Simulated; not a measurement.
Reactions of `[GeH3][GeH2][SiH2][GeH2][GeH3]`.

Isolated molecules relaxed with PBE0-D4/def2-TZVP; ΔE leaves out vibrations. CCSD(T)/CBS is the MP2 limit (def2-TZVPP, def2-QZVPP) plus CCSD(T) − MP2 in def2-TZVPP, frozen cores. This one scheme is used for every species, atoms too. Functionals use def2-TZVPP. No spin–orbit coupling; open shells (•) take unrestricted orbitals. Spin–orbit coupling would lower the free atoms: a little for Si; clearly for Ge. For Ge outer-core shells are correlated without core-valence functions, so the limit isn't a true one: a few kJ/mol of doubt a bond, and 10 to 20 or more in all where bonds break to atoms. Scalar relativity is left out up to krypton. Each species was taken in one conformer, which may not be the lowest.

```csv
reaction,CCSD(T)/CBS(def2) (kJ/mol)
`[GeH3][GeH2][SiH2][GeH2][GeH3]` + `O[SiH](O)[SiH3]` → `[SiH3][GeH2][SiH2][GeH2][GeH3]` + `O[SiH](O)[GeH3]`,?
`[GeH3][GeH2][SiH2][GeH2][GeH3]` + `[SiH3]OC1CO1` → `[GeH3][O]C1CO1` + `[SiH3][GeH2][SiH2][GeH2][GeH3]`,86
`[GeH3][GeH2][SiH2][GeH2][GeH3]` + `[SiH3][GeH3]` → `[GeH3][SiH2][GeH2][SiH2][GeH2][GeH3]` + GeH₄,6
`[GeH3][GeH2][SiH2][GeH2][GeH3]` + H₂ → `[GeH3][SiH2][GeH2][GeH3]` + GeH₄,23
`[GeH3][GeH2][SiH2][GeH2][GeH3]` + `CN[SiH2]F` → `C[N]([GeH3])[SiH2]F` + `[GeH3][SiH2][GeH2][GeH3]`,33
`[GeH3][GeH2][SiH2][GeH2][GeH3]` + `C=C(N)O` → `C=C(N)[O][GeH3]` + `[GeH3][SiH2][GeH2][GeH3]`,20
`[GeH3][GeH2][SiH2][GeH2][GeH3]` + `[SiH3][GeH2][SiH2][SiH2][GeH3]` → `[SiH3][GeH2][GeH2][GeH3]` + `[GeH3][SiH2][SiH2][SiH2][GeH2][GeH3]`,?
`[GeH3][GeH2][SiH2][GeH2][GeH3]` → 4 Ge• + 12 H• + Si•,?
`[GeH3][GeH2][SiH2][GeH2][GeH3]` + GeH₄ → `[GeH3][SiH2][GeH2][GeH3]` + `[GeH3][GeH3]`,10
`[GeH3][GeH2][SiH2][GeH2][GeH3]` + `C=C[SiH2][GeH3]` → `[GeH3][SiH2][GeH2][SiH2][GeH2][GeH3]` + `C=[CH][GeH3]`,18
```

Question: Fill in the missing values. (An estimate is asked.)

Answer: The calculation gave: `[GeH3][GeH2][SiH2][GeH2][GeH3]` + `O[SiH](O)[SiH3]` → `[SiH3][GeH2][SiH2][GeH2][GeH3]` + `O[SiH](O)[GeH3]`: +2.6 kJ/mol; `[GeH3][GeH2][SiH2][GeH2][GeH3]` + `[SiH3][GeH2][SiH2][SiH2][GeH3]` → `[SiH3][GeH2][GeH2][GeH3]` + `[GeH3][SiH2][SiH2][SiH2][GeH2][GeH3]`: +1.4 kJ/mol; `[GeH3][GeH2][SiH2][GeH2][GeH3]` → 4 Ge• + 12 H• + Si•: +4571.6 kJ/mol.

Largest T1 diagnostic: 0.013, for `[GeH3][SiH2][SiH2][SiH2][GeH2][GeH3]`.

Wall-clock times of runs on species here (2 to 20 atoms): PBE0-D4/def2-TZVPP single point (21 runs), 0.05 to 11 s each on 2 to 6 threads, plus one NVIDIA H100 GPU for 8 of the runs; MP2/def2-QZVPP single point (17 runs), 5.5 to 39 s each on 2 to 6 threads, plus one NVIDIA H100 GPU for 8 of the runs; PBE0-D4/def2-TZVP relaxation (21 runs), 0.15 to 91 s each on 2 to 6 threads, plus one NVIDIA H100 GPU for 9 of the runs; PBE0-D4/def2-TZVP vibrational analysis (12 runs), 0.15 s to 5.2 min each on 2 to 4 threads, plus one NVIDIA H100 GPU for 4 of the runs. They ran on various AMD EPYC and Arm Neoverse processors (where recorded). Some hosts and some GPUs were shared, so the times are rough. The program was a development build.
